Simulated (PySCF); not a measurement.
SMILES C[SiH2]C#C[SiH2]C, singlet (GFN2-xTB optimised geometry):

```
16

Si    -2.457     0.004     0.000
C     -3.046    -0.895    -1.565
C     -0.605     0.004     0.000
C      0.606    -0.001    -0.008
Si     2.458    -0.003    -0.010
C      3.052     0.900     1.551
H     -2.925     1.396     0.000
H     -2.925    -0.699     1.203
H     -2.690    -0.397    -2.463
H     -4.131    -0.928    -1.614
H     -2.683    -1.918    -1.592
H      2.925    -1.396    -0.005
H      2.925     0.695    -1.216
H      2.692     1.925     1.574
H      4.137     0.930     1.598
H      2.695     0.407     2.451
```

Method: B3LYP/def2-TZVP (PySCF).

Question: What are the frontier orbital energies and the dipole moment?

Answer: HOMO-2 -9.09 eV, HOMO-1 -7.68 eV, HOMO -7.62 eV, LUMO -0.62 eV, LUMO+1 -0.42 eV; dipole moment 0.00 D.

On the same geometry PBE/def2-TZVP (PySCF) gives HOMO-2 -8.01 eV, HOMO-1 -6.74 eV, HOMO -6.68 eV, LUMO -1.31 eV, LUMO+1 -1.16 eV; dipole moment 0.00 D.

Meta-Löwdin charges at B3LYP/def2-TZVP: Si1 0.68, C2 -0.58, C3 -0.28, C4 -0.28, Si5 0.68, C6 -0.58, H7 -0.11, H8 -0.11, H9 0.13, H10 0.13, H11 0.13, H12 -0.11, H13 -0.11, H14 0.13, H15 0.13, H16 0.13.
